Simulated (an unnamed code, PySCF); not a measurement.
Energy difference 2 R1 → P1, each structure at its B3LYP-D3(BJ)/def2-TZVP stationary point, reached from a drawn start (curvature not checked).
P1, C2H8O2 (SMILES CO.CO) (charge 0, multiplicity 1):
```xyz
12

C     -1.14186    -0.90606    -1.68077
O     -0.18548    -1.36178    -0.74351
H     -2.16797    -0.99058    -1.30251
H     -1.05481    -1.53123    -2.56988
H     -0.97041     0.13605    -1.97856
H     -0.23891    -0.80060     0.04669
C      1.21935     1.09644     1.18368
O     -0.03915     0.46579     1.43130
H      1.38911     1.92842     1.87222
H      1.17951     1.48212     0.16731
H      2.04766     0.38669     1.25461
H     -0.03704     0.09464     2.31953
```
R1, CH4O (SMILES CO) (charge 0, multiplicity 1, Z-matrix in Å and degrees):
```
C
H 1 1.0891
H 1 1.0957 2 108.35
H 1 1.0957 2 108.35 3 -117.93
O 1 1.4207 2 106.79 3 121.03
H 5 0.9621 1 108.72 2 180.00
```

P less R. No zero-point or thermal terms. One arrangement of each flexible species, with no search for the lowest. No counterpoise correction.

Frozen-core correlation throughout.

Codes used: unnamed code (Gaussian basis) for Hartree–Fock, density functionals and correlated methods; PySCF for the D3/D4 terms. No computed number here is a measurement.

Task: What reaction energy does SCS-MP2/aug-cc-pVQZ give?

Result: -228 meV

Task: What reaction energy does HF/aug-cc-pVDZ give?

Result: -148 meV

Task: Predict the reaction energy from PBE-D3(BJ)/def2-TZVPPD.

Result: -263 meV

The unnamed code is an electronic-structure program.
